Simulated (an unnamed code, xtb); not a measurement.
# C4H6GeO: which of two isomers lies lower

Structure X: `O=CC#C[CH2][GeH3]`, a singlet. Structure Y: `O=CCC#[C][GeH3]`, a singlet. Both are isolated molecules in the gas phase, relaxed with PBE0-D3(BJ)/def2-SVP; each stands in its lowest conformer found.

Which of the two would you expect CCSD(T)/def2-SVP + ΔMP2/def2-TZVPP electronic energies to favour?

Structure Y; the calculation gives E(Y) − E(X) = −4.8 kcal/mol.

How the difference moves with the method:

| level | geometry | E(Y) − E(X) (kcal/mol) | departure from the last row (kcal/mol) | job, with rough time for the two |
| --- | --- | --- | --- | --- |
| GFN2-xTB | GFN2-xTB | −1.7 | +3.2 | optimisation |
| HF/STO-3G | GFN2-xTB | −9.5 | −4.6 | single point, 0.44 s |
| r2SCAN-D4/def2-SVP | GFN2-xTB | −2.4 | +2.5 | single point, 2.4 s |
| PBE0-D3(BJ)/def2-SVP | PBE0-D3(BJ)/def2-SVP | −1.7 | +3.1 | optimisation, 1.8 min |
| HF/def2-SVP | PBE0-D3(BJ)/def2-SVP | −6.8 | −2.0 | part of the CCSD(T) run |
| MP2/def2-SVP | PBE0-D3(BJ)/def2-SVP | −4.0 | +0.8 | part of the CCSD(T) run |
| CCSD(T)/def2-SVP | PBE0-D3(BJ)/def2-SVP | −4.8 | +0.1 | single point |
| CCSD(T)/def2-SVP + ΔMP2/def2-TZVPP | PBE0-D3(BJ)/def2-SVP | −4.8 |  | single point, 42 s |

As drawn, both hold the same kinds of bond in the same numbers.

None of the levels shown reverses the order. The largest departure from CCSD(T)/def2-SVP + ΔMP2/def2-TZVPP is that of HF/STO-3G, 4.6 kcal/mol. The last row adds to CCSD(T) the change of the MP2 difference between the two basis sets, here −0.1 kcal/mol.

With thermal terms from frequencies at re-optimised GFN2-xTB minima (ideal gas, soft modes damped towards free rotors, one conformer each, 298.15 K, 1 atm): on the last row, ΔE + ΔZPE = −4.4, ΔH = −4.3, ΔG = −4.8 kcal/mol.

The correlated steps freeze 14 core orbitals; the filled d shell of Ge is correlated, in a basis made for valence electrons. Codes used: unnamed code, xtb 6.7.1; the last row on 2 threads of Intel(R) Xeon(R) 6975P-C (Granite Rapids) on a shared host.
